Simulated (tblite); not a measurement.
C6H11O2P.
Z-matrix (Å and degrees, GFN2-xTB geometry), rows numbered from 1:
```
C 
P   1  1.8310
O   2  1.4675  1  114.32
C   2  1.8393  1  106.57  3  -126.36
C   4  1.5298  2  106.82  1  -169.64
C   5  1.5138  4  110.19  2    62.98
O   6  1.2043  5  122.66  4   111.48
C   6  1.5137  5  114.68  4   -67.28
C   8  1.5298  6  110.20  5    67.29
H   1  1.0888  2  107.95  3   -58.56
H   1  1.0888  2  107.93  3    58.51
H   1  1.0854  2  112.17  3   179.96
H   4  1.0927  2  108.50  1    71.62
H   4  1.0899  2  111.33  1   -48.30
H   5  1.0924  4  110.62  2  -176.28
H   5  1.0933  4  108.42  2   -56.34
H   8  1.0932  6  109.09  5   -51.60
H   8  1.0924  6  109.13  5  -171.02
H   9  1.0927  2  108.56  1   -71.60
H   9  1.0899  2  111.33  1    48.32
```

Computed values, GFN2-xTB/tblite, gas phase, harmonic and unscaled. Errors from tens to a few hundred cm⁻¹ against measured bands are possible. One conformer, not necessarily the lowest.

Problem. How many normal modes are there?

Solution. 20 atoms, non-linear: 3N − 6 = 54.

Problem. What is the point group of the computed structure, and how do the modes divide by symmetry?

Solution. Cs. The vibrations span 30 a′ + 24 a″.

Problem. How many distinct wavenumbers does the calculation give?

Solution. 54: Cs has no degenerate species.

Problem. How many fundamentals are allowed in the infrared by symmetry?

Solution. 54 of 54: in Cs every mode is allowed. All fundamentals are allowed in the Raman spectrum.

Problem. What thermal excitation has the softest real mode at 77 K?

Solution. 62.0 cm⁻¹ is a vibrational temperature θ of 89 K. The population of v = 1 over v = 0 is exp(−θ/T) = 0.31, and the mean quantum number is 0.46.

Run time: the GFN2-xTB harmonic vibrations run behind this (20 atoms in its input) needed 0.82 s (wall time) on one thread of Arm Neoverse V1, with a peak memory of 0.18 GiB. The host was shared, so the time is rough.
